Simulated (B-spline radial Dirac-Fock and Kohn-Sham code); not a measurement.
X-ray emission lines of Sg³³⁺

System: seaborgium as Sg³³⁺, configuration [Xe] 4f14 5d5 (predicted ground configuration).

Method: relaxed Dirac-Fock hole states (ΔSCF) with Breit and QED corrections and a finite nucleus. Computed with a radial B-spline solver. A line energy is the difference of two single-hole energies; the list is a selection of electric-dipole transitions between resolved j subshells. The model has no electron correlation.

```
        line  energy (eV)  wavelength (Å)
 Kβ2' (K-N3)     163098.3        0.076018
Kβ2'' (K-N2)     162558.6        0.076270
  Kβ1 (K-M3)     158389.2        0.078278
  Kβ3 (K-M2)     156492.8        0.079227
  Kα1 (K-L3)     140818.6        0.088045
  Kα2 (K-L2)     132949.4        0.093257
 Lγ4 (L1-O3)      32608.6         0.38022
 Lγ3 (L1-N3)      31181.2         0.39763
 Lγ2 (L1-N2)      30641.4         0.40463
 Lγ1 (L2-N4)      30497.7         0.40654
 Lγ5 (L2-N1)      29384.1         0.42194
 Lβ3 (L1-M3)      26472.0         0.46836
```
